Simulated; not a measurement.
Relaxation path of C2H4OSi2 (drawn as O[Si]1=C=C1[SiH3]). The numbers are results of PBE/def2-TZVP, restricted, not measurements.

SMILES: O[Si]1=C=C1[SiH3]
```xyz
9

C     -0.1296    -0.4808    -0.3793
C      0.7303    -1.4123    -0.8052
Si     1.6681    -0.5147     0.0962
O      3.1485    -0.0221     0.8593
Si    -1.8107     0.2599    -0.3177
H      3.1634     0.7995     1.4500
H     -1.7563     1.6357    -0.8335
H     -2.2861     0.2746     1.0735
H     -2.7276    -0.5398    -1.1433
```
Charge 0, spin multiplicity 1.

Energy above the end point at the optimiser's evaluations (trial steps that it rejected included):

```
evaluation  kcal/mol
----------  --------
1              94.56
2              72.10
3              59.80
4              53.42
5              45.89
6              37.26
7              31.45
8              25.46
9              17.28
10             11.37
11              7.22
12              4.65
13              3.11
14              2.20
15              0.52
16              0.33
17              0.17
18              0.21
19              0.01
20              0.00
21              0.00
22              0.00
23              0.00
24              0.00
```

Distances along the way (Å):

```tsv
evaluation	C1–Si3
1	1.86
5	1.85
10	2.73
14	3.00
19	3.07
24	3.07
```

Outcome: it rearranges (lost C1–Si3); very flat minimum (lowest mode 4i cm⁻¹; its symmetry is not resolved) (C1). Another start of this set ends 45.7 kcal/mol lower at this level (bonds 1 C–C, 2 C–H, 2 C–Si, 2 H–Si, 2 O–Si; Cs).
